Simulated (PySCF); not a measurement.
Molecule: `InChI=1S/C5H9NO2/c7-6(8)5-3-1-2-4-5/h5H,1-4H2`.

Molfile (atoms numbered from 1):
```
C5H9NO2
     RDKit          3D

 17 17  0  0  0  0  0  0  0  0999 V2000
    1.6790    0.9794   -1.3596 O   0  0  0  0  0  0  0  0  0  0  0  0
    1.9885    0.3125   -0.3974 N   0  0  0  0  0  0  0  0  0  0  0  0
    3.1064   -0.0663   -0.1399 O   0  0  0  0  0  0  0  0  0  0  0  0
    0.8894   -0.1330    0.5320 C   0  0  0  0  0  0  0  0  0  0  0  0
    0.0801   -1.2344   -0.1714 C   0  0  0  0  0  0  0  0  0  0  0  0
   -1.0826   -0.4943   -0.8238 C   0  0  0  0  0  0  0  0  0  0  0  0
   -1.4546    0.5420    0.2337 C   0  0  0  0  0  0  0  0  0  0  0  0
   -0.1066    1.0047    0.8109 C   0  0  0  0  0  0  0  0  0  0  0  0
    1.4295   -0.4963    1.4128 H   0  0  0  0  0  0  0  0  0  0  0  0
   -0.2949   -1.9183    0.6073 H   0  0  0  0  0  0  0  0  0  0  0  0
    0.6943   -1.8344   -0.8590 H   0  0  0  0  0  0  0  0  0  0  0  0
   -0.7360    0.0058   -1.7411 H   0  0  0  0  0  0  0  0  0  0  0  0
   -1.9143   -1.1618   -1.0938 H   0  0  0  0  0  0  0  0  0  0  0  0
   -2.0470    1.3771   -0.1672 H   0  0  0  0  0  0  0  0  0  0  0  0
   -2.0606    0.0661    1.0225 H   0  0  0  0  0  0  0  0  0  0  0  0
   -0.1587    1.2234    1.8867 H   0  0  0  0  0  0  0  0  0  0  0  0
    0.2405    1.9165    0.3056 H   0  0  0  0  0  0  0  0  0  0  0  0
  1  2  2  0
  2  3  1  0
  2  4  1  0
  4  5  1  0
  5  6  1  0
  6  7  1  0
  7  8  1  0
  8  4  1  0
  4  9  1  0
  5 10  1  0
  5 11  1  0
  6 12  1  0
  6 13  1  0
  7 14  1  0
  7 15  1  0
  8 16  1  0
  8 17  1  0
M  CHG  2   2   1   3  -1
M  END
```

Geometry PBE0-D3(BJ)/def2-SVP throughout; GIAO in PySCF 2.14, gas phase, one conformer, non-relativistic; equivalent atoms averaged; basis pcSseg-1.

For orientation, BLYP gives these shifts δ (against H2O, NH3, TMS at the same level): O3 681.5, O1 626.1, N2 419.2, C4 91.3, C5/C8 39.0, H9 4.58, H11/H17 2.22, H12/H14 2.05, H10/H16 1.91 ppm.

A run gave: O3 635.1, O1 586.0, N2 390.9, C4 85.1, C5/C8 36.8, H9 4.50, H11/H17 2.22, H12/H14 2.02, H10/H16 1.89 ppm (shifts δ (against H2O, NH3, TMS at the same level)).

**Question.** Which functional was used in that run?
A. KT3
B. WP04
C. BP86
D. PBE0
E. wB97X-D

**Answer.** A. O3 tells them apart best: KT3 gives 635.1, WP04 gives 695.9, PBE0 gives 687.5, wB97X-D gives 688.4, BP86 gives 668.7 ppm.

Wall-clock times with 17 atoms in the input: PBE0/pcSseg-1 NMR shielding, 22 s; WP04/pcSseg-1 NMR shielding, 22 s; wB97X-D/pcSseg-1 NMR shielding, 29 s; KT3/pcSseg-1 NMR shielding, 37 s; BLYP/pcSseg-1 NMR shielding, 37 s; BP86/pcSseg-1 NMR shielding, 37 s. They ran on one thread of Arm Neoverse V1. The times give a sense of scale, and aren't a controlled comparison. The hosts were shared, so the times are rough.
